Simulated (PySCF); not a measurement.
An unknown gives this computed stick spectrum. Method used: TDDFT B3LYP/def2-SVPD, vertical, gas phase, core orbitals frozen in the response (PySCF). Geometries: PBE0-D3(BJ)/def2-SVP, one conformer each. Relativistic effects are left out although some hold elements past zinc.

```
state  λ (nm)       f
   S1   188.4   0.017
   S2   180.2   0.012
   S3   179.7   0.015
   S4   177.8   0.104
   S5   172.8   0.044
   S6   169.5  0.0065
   S7   168.3   0.014
   S8   165.9   0.015
   S9   164.0   0.173
  S10   162.6   0.017
```

Question: Which structure fits? All have the formula C2H12GeOSi2.
A. `CC[O][GeH2][SiH2][SiH3]`
B. `C[Si@@H]([GeH3])C[SiH2]O`
C. `CCO[SiH2][SiH2][GeH3]`

Answer: B. Its S1, at 6.58 eV, is the highest among the candidates; the nearest of the others has S1 at 6.02 eV. S1 is HOMO→LUMO (97%). Löwdin shares by element: HOMO germanium 34%, silicon 27% or more, carbon 14% (atoms not listed hold the other 25%); LUMO silicon 14% or more, oxygen 14%, carbon 12% or more, germanium 9% (atoms not listed hold the other 52%). At the same level the other candidates give, for their lowest levels:
- `CCO[SiH2][SiH2][GeH3]`: 206 nm (f 0.140); 201 nm (f 0.005); 191 nm (f 0.000); 184 nm (f 0.049); 179 nm (f 0.168); T1 5.36 eV; HOMO -7.54, LUMO -0.73 eV
- `CC[O][GeH2][SiH2][SiH3]`: 215 nm (f 0.001); 201 nm (f 0.122); 193 nm (f 0.013); 189 nm (f 0.006); 188 nm (f 0.004); T1 5.51 eV; HOMO -7.46, LUMO -0.70 eV

Shape of the structure used: `[CH3:1][Si@@H:2]([GeH3:3])[CH2:4][SiH2:5][OH:6]`: C1–Si2–C4–Si5 -49°, Si2–C4–Si5–O6 69°, H–O6–Si5–C4 -68°.
Triplets come from the Tamm–Dancoff approximation.

Cost: 3 timed runs behind this (TDDFT B3LYP/def2-SVPD; inputs of 18 atoms) took 5 to 7.7 min of wall time each, on one thread of Arm Neoverse V1 or Arm Neoverse V2. The hosts were shared, so the times are rough.
